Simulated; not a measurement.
Gas-phase electronic energies from the program, PBE0-D4/def2-TZVP geometries. CBS: MP2 limit from def2 TZ/QZ plus the TZ coupled-cluster correction, frozen cores. Each species was taken in one conformer, which may not be the lowest.

`BCB[SiH2]F` + `CN[SiH2]F` → `CN([SiH2]F)[SiH2]F` + `BCB`  (cleavage of the Si–B bond)

```json
{"species": "`BCB[SiH2]F`", "CCSD(T)/CBS(def2) energy (Eh)": "-480.74436"}
{"species": "`CN[SiH2]F`", "CCSD(T)/CBS(def2) energy (Eh)": "-485.32263"}
{"species": "`CN([SiH2]F)[SiH2]F`", "CCSD(T)/CBS(def2) energy (Eh)": "-874.89207"}
{"species": "`BCB`", "CCSD(T)/CBS(def2) energy (Eh)": "-91.21084"}
```

**Question.** Work out ΔE.

**Answer.** ΔE = (-874.89207) + (-91.21084) − (-480.74436) − (-485.32263) = -0.03592 Eh = -0.98 eV.

Largest T1 diagnostic among the species: 0.013.

From PBE to PBE0 (25 % exact exchange), in def2-TZVPP and without D4, ΔE moves by −0.07 eV. The D4 term adds −0.07 eV with B3LYP and −0.04 eV with PBE0; it sums over pairs of atoms, weighted by their polarisabilities, and B3LYP, whose exchange is more repulsive, gets the larger term.

B3LYP here is the variant with VWN-RPA as its local correlation; programs differ in this.

Wall-clock times of runs on species here: PBE0-D4/def2-TZVP vibrational analysis (3 runs), 60 s to 3.2 min each. They ran on 2 to 4 threads of AMD EPYC 7R13 or Arm Neoverse V1 (where recorded). Some shared hosts; development build.
